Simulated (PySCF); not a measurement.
C₇H₁₅OP.
Numbering: `[CH3:1][CH2:2][P:3](=[O:4])([CH2:5][CH3:6])[CH:7]1[CH2:8][CH2:9]1`

Cartesian coordinates in Å at the GFN2-xTB level; atoms count from 1:
```
atom  x, y, z in Å
C1    -1.3711   -1.3972    1.4857
C2    -0.9540   -1.4524    0.0266
P3     0.0459   -0.0370   -0.5991
O4     0.3493   -0.1780   -2.0284
C5    -0.8634    1.5184   -0.2024
C6    -2.1404    1.5889   -1.0244
C7     1.5317    0.0322    0.4569
C8     2.6503   -0.8725    0.0319
C9     2.7532    0.5946   -0.2070
H10   -1.9337   -2.2919    1.7470
H11   -0.5004   -1.3427    2.1341
H12   -2.0016   -0.5327    1.6787
H13   -0.3405   -2.3368   -0.1721
H14   -1.8243   -1.5129   -0.6330
H15   -0.1856    2.3295   -0.4844
H16   -1.0636    1.5944    0.8660
H17   -2.6038    2.5703   -0.9434
H18   -1.9064    1.3973   -2.0702
H19   -2.8589    0.8415   -0.6929
H20    1.3854    0.2195    1.5115
H21    2.4706   -1.5001   -0.8296
H22    3.2674   -1.3254    0.7940
H23    3.4423    1.1759    0.3878
H24    2.6399    0.9369   -1.2256
```

NICS is the negative of the GIAO shielding at a point without a nucleus: at the ring centre (0) and 1 Å above and below it (1); zz is the component along the ring normal. Level: GIAO PBE0/pcSseg-1 (PySCF, non-relativistic, gas phase) on the GFN2-xTB geometry, one conformer.

Ring bond lengths (Å), with Mayer bond orders in brackets: C7–C8 1.500 (0.94), C8–C9 1.490 (0.99), C9–C7 1.500 (0.94).

**Question.** What do the NICS probes read (ppm)?

**Answer.** 
```
    ring                                            type  NICS(0)  NICS(1), two faces  NICS(1)zz, two faces  rms pucker (Å)  centre to ring atoms, mean (Å)
C7–C8–C9  3-membered carbocycle; formal bonds all single    -45.7         -8.6 / -9.7         -24.3 / -24.7            0.00                            0.86
```

**Question.** What can be read from them?

**Answer.** 
- C7–C8–C9: mean NICS(1)zz -24.5 ppm, shielded. C7, C8, C9 have four or more neighbours, and the NICS criterion for π rings isn't applied. NICS(0) lies 37 ppm below the mean NICS(1).

**Question.** At the second NICS(1) probe listed for ring C7–C8–C9, 1 Å off the ring, how large is the induced field along the normal in 14.1 T applied along it?

**Answer.** NICSzz × B0 = -24.7 ppm × 14.1 T = -348 μT, against the applied field.

**Question.** Give the inner angles of the rings and the Hirshfeld charges of the ring atoms.

**Answer.** 
- C7–C8–C9: C7 59.6° (-0.095 e), C8 60.2° (-0.086 e), C9 60.2° (-0.084 e); sum 180.0° against 180° for a flat convex ring.

Hardware: an Arm Neoverse V2 with one thread, on a shared host. Cost: 48 s of wall time, 1.1 GiB resident at most. This is the whole shielding run at PBE0/pcSseg-1, SCF included.
